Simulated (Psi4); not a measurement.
**How methods differ on CHFNSi (SMILES N#C[SiH]F)**

The species is CHFNSi (5 atoms), meant as a doublet with charge 0. SMILES: `N#C[SiH]F`. Geometry: relaxed at PBE0-D4/def2-TZVP.

Each level gives the dipole moment (D). The values are calculated.

| level | kind | program | value (D) | CPU time |
| --- | --- | --- | --- | --- |
| UHF/STO-3G | Hartree–Fock | Psi4 | 3.39 | 2.1 s |
| UHF/3-21G | Hartree–Fock | Psi4 | 3.11 | 3.8 s |
| UHF/def2-SVP | Hartree–Fock | Psi4 | 3.11 | 3.5 s |
| UBLYP/def2-TZVPPD (sfX2C, density fitting) | GGA | Psi4 | 2.93 | 21 s |
| U-revPBE-D3(BJ)+ATM/aug-cc-pVTZ-DK (density fitting) | GGA | Psi4 | 2.90 | 28 s |
| UB3LYP/6-31G* (spherical functions) | global hybrid | Psi4 | 2.86 | 20 s |
| UTPSSh/6-311G** | hybrid meta-GGA | Psi4 | 2.92 | 91 s |

The values span 2.86 to 3.39 D. Spin contamination of the reference (⟨S²⟩ at least 0.1 too high) touches UHF/STO-3G (up to 0.12 too high). Magnitudes only. Sets without polarisation functions give poor dipoles. Without the sets that lack polarisation functions the rows with a basis span only 2.86 to 3.11 D. Times are those of the runs behind each value, whatever else they computed, on shared processors of several kinds: orders of magnitude only.

Hardware for the timed runs behind this: one thread of various AMD EPYC and Intel Xeon processors. The hosts were shared with other jobs.
